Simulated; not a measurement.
## A relaxation, step by step

CH10FNSi, closed shell, PBE0-D4/def2-TZVP. Settings:

```yaml
hamiltonian: {xc: pbe0, dispersion: d4}
relax: {f_tol: 0.005, max_steps: 200}
```

Start, a step off a saddle point along its unstable mode:

```xyz
14
angstrom
Si -1.1050 0.3864 -0.6468
H -0.2227 -1.1843 -0.1306
H -1.6311 -0.7729 -1.4997
H -2.3285 1.2706 -0.7154
C 0.3234 1.1496 -1.5785
H 0.7063 -0.1535 2.1894
F -0.8935 0.7218 0.9358
H 0.1530 -1.0894 0.6027
N 0.8661 -1.1189 1.8498
H 1.1383 0.4171 -1.7424
H -0.0172 1.5138 -2.5623
H 0.7299 2.0035 -1.0161
H 1.8485 -1.3562 1.7880
H 0.4327 -1.7880 2.5260
```

```csv
step,energy less the last (meV),largest force component (eV/Å)
1,1478.9,2.327
3,745.2,1.846
5,295.5,1.763
7,98.3,0.390
9,57.3,0.200
11,41.9,0.183
13,31.0,0.206
15,16.0,0.283
17,9.2,0.076
19,7.0,0.050
21,5.6,0.064
23,3.8,0.103
25,2.0,0.039
27,1.4,0.044
29,0.9,0.041
31 (rejected trial),0.9,0.121
33,0.2,0.023
35,0.1,0.023
37,0.0,0.002
38,0.0,0.003
```

Step 15, positions (Å) and forces (eV/Å):

| atom | x | y | z | Fx | Fy | Fz |
| --- | --- | --- | --- | --- | --- | --- |
| Si1 | -1.418 | 0.939 | -0.535 | 0.041 | 0.032 | 0.100 |
| H2 | 0.370 | -2.651 | -1.041 | 0.042 | 0.045 | 0.101 |
| H3 | -2.030 | -0.378 | -0.843 | 0.001 | 0.030 | 0.007 |
| H4 | -2.294 | 2.035 | -1.042 | 0.062 | -0.087 | 0.049 |
| C5 | 0.311 | 1.078 | -1.190 | 0.065 | -0.099 | -0.098 |
| H6 | 0.215 | -0.205 | 1.973 | 0.250 | -0.221 | -0.071 |
| F7 | -1.400 | 1.081 | 1.078 | -0.011 | 0.013 | -0.190 |
| H8 | 0.587 | -2.268 | -0.430 | -0.044 | -0.045 | -0.111 |
| N9 | 0.976 | -0.836 | 1.718 | -0.089 | 0.013 | 0.283 |
| H10 | 0.944 | 0.287 | -0.767 | -0.149 | 0.152 | -0.056 |
| H11 | 0.305 | 0.975 | -2.285 | -0.005 | 0.022 | 0.206 |
| H12 | 0.744 | 2.052 | -0.944 | -0.010 | -0.048 | -0.017 |
| H13 | 1.839 | -0.416 | 2.054 | -0.140 | -0.033 | -0.065 |
| H14 | 0.849 | -1.694 | 2.253 | -0.012 | 0.225 | -0.138 |

Last step (38):

| atom | x (Å) | y (Å) | z (Å) |
| --- | --- | --- | --- |
| Si1 | -1.3145 | 0.9297 | -0.3738 |
| H2 | 0.7461 | -2.6060 | -1.2101 |
| H3 | -1.7754 | -0.4767 | -0.2845 |
| H4 | -2.3720 | 1.7515 | -1.0204 |
| C5 | 0.3041 | 1.0971 | -1.2531 |
| H6 | 0.2964 | -0.0303 | 2.1236 |
| F7 | -1.1814 | 1.4907 | 1.1325 |
| H8 | 0.7295 | -2.1411 | -0.6230 |
| N9 | 0.7334 | -0.8440 | 1.7060 |
| H10 | 1.0605 | 0.4949 | -0.7467 |
| H11 | 0.2081 | 0.7411 | -2.2828 |
| H12 | 0.6311 | 2.1389 | -1.2828 |
| H13 | 1.6846 | -0.8878 | 2.0505 |
| H14 | 0.2496 | -1.6583 | 2.0646 |

The run took about 56 s on 8 CPU threads of an Arm Neoverse V2 (shared host).
